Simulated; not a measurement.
A geometry optimisation was started from the structure below. C2H5AlO (intended: SMILES [CH3][AlH][CH]=O), positions of C1 and O4 exchanged; pre-relaxed with B3LYP (VWN5)/def2-TZVP. The geometry shown is the pre-relaxed one.

```xyz
9

C      1.2482    -0.1785    -0.0793
Al    -0.1864     1.1061     0.2008
C      2.1007    -1.0242    -0.2485
O     -1.6056    -0.3442     0.2589
H     -1.1602    -1.1992     0.1556
H     -2.2743    -0.2705    -0.4351
H     -0.7202     1.8762    -1.0829
H     -0.2686     1.7839     1.6259
H      2.8663    -1.7496    -0.3955
```
Charge 0, spin multiplicity 1.

Task: Does this structure survive relaxation with frozen-core MP2/def2-TZVP, restricted, and what comes out?

Result: After 7 energy evaluations the energy has fallen by 0.31 kcal/mol and it keeps the bonding that the shown geometry already has, which is not the intended one. The end point (C1): minimum.

Final geometry:
```xyz
9

C      1.2430    -0.1683    -0.0758
Al    -0.1981     1.1165     0.2037
C      2.0931    -1.0389    -0.2478
O     -1.5873    -0.3466     0.2649
H     -1.1189    -1.1857     0.1294
H     -2.2619    -0.2778    -0.4250
H     -0.7356     1.8807    -1.0804
H     -0.2853     1.7954     1.6264
H      2.8510    -1.7752    -0.3954
```

Another start of this set ends 6.17 kcal/mol lower at this level ([CH3][Al@@H-]1[CH+][O]1; C1). Bonds are judged by distance (1.2 times the sum of covalent radii, 1.32 for bridging hydrogen, 1.5 where pieces are held stiffly; atoms across a flat four-ring of two O, N, S or halogen bridges, and doubly bridged s-block atoms, are not joined).
